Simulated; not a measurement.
`[CH3][Hf]([F])([F])[Br]`. The species carries charge 0 and has multiplicity 1. Correlated methods include outer-core shells of Br, Hf, which these sets cover unevenly. Scalar relativity is left out up to krypton. Hf takes the def2 core potential.

```xyz
8

C    -0.463   -1.017    0.329
Hf    0.416    0.925   -0.173
F    -0.753    2.211    0.577
F     2.104    0.946    0.684
Br    0.562    1.041   -2.671
H    -1.462   -1.122   -0.109
H    -0.559   -1.145    1.413
H     0.156   -1.838   -0.050
```

Give the diagnostics of a CCSD(T)/def2-TZVPP run (frozen core, the Gaussian-basis code of the program). (Best estimate.)

The program gave: T1 = 0.0138, largest single amplitude 0.035, largest double 0.025, (T) share of the correlation energy 3.5 %, 10 CCSD cycles. The RHF solution is stable towards an unrestricted one. T1 lies under the customary mark of 0.02 for closed shells.
